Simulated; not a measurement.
Species: Se IV. Configuration: [Ar] 3d9.5 4s2 4p1.5 (fractional occupations, a model configuration). All-electron calculation, scalar-relativistic Kohn-Sham, SOGGA, spin-polarised, spherical densities, point nucleus; open shells are filled with parallel spins first. Program: a radial shooting solver on a logarithmic mesh with Libxc functionals.

Normalised radial functions P(r) = r R(r), r in bohr:

```
   r/bohr * 3p up, o 4p up (the largest magnitude, 1.42, reaches the edge; | marks zero, & curves that meet)
 0.003256                             &
  0.00424                             &
 0.005521                             &
  0.00719                             &
 0.009362                             o*
  0.01219                             o*
  0.01587                             |o*
  0.02067                             |o *
  0.02691                             |o  *
  0.03505                             | o   *
  0.04563                             |  o    *
  0.05942                             |   o      *
  0.07737                             |   o        *
   0.1007                             |    o         *
   0.1312                             |   o        *
   0.1708                             | o     *
   0.2224                           *o|
   0.2896                *       o    |
   0.3771      *               o      |
   0.4911  *                   o      |
   0.6395     *                    o  |
   0.8327             *               |   o
    1.084                    *        |          o
    1.412                          *  |              o
    1.838                            *|              o
    2.394                             *          o
    3.117                             *     o
    4.059                             * o
    5.285                             &
```

3p up: eigenvalue -196.03 eV, 1 radial node at r = 0.214 bohr, <r> = 0.586 bohr, 90 % of the charge inside 0.895 bohr. 4p up: eigenvalue -38.663 eV, 2 radial nodes at r = 0.208, 0.726 bohr, <r> = 1.83 bohr, 90 % of the charge inside 2.69 bohr.

Timing: the run behind this needed 0.24 s of wall time on one thread (processor not recorded).
